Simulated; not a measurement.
The gradient vanishes at this geometry of C5H4O (drawn as O=C1C=CC=C1) (point group C2v).

```xyz
10

O      2.4173     0.0000     0.0000
C      1.2147     0.0000     0.0000
C      0.3094     1.1987     0.0000
C     -0.9436     0.7472     0.0000
C     -0.9436    -0.7472     0.0000
C      0.3094    -1.1987     0.0000
H      0.6656     2.2175     0.0000
H     -1.8473     1.3421     0.0000
H     -1.8473    -1.3421     0.0000
H      0.6656    -2.2176     0.0000
```
Charge 0, spin multiplicity 1.

Task: Is this stationary point a minimum or a saddle point for PBE0-D3(BJ)/def2-TZVP, restricted as run? Give the evidence from the Hessian.

Result: Minimum. Vibrational wavenumbers (cm⁻¹): 207, 456, 465, 651, 663, 734, 743, 857, 864, 975, 977, 978, 1092, 1096, 1153, 1312, 1359, 1613, 1678, 1832, 3224, 3235, 3268, 3270. The finite-difference Hessian keeps the D3 coordination weights fixed.
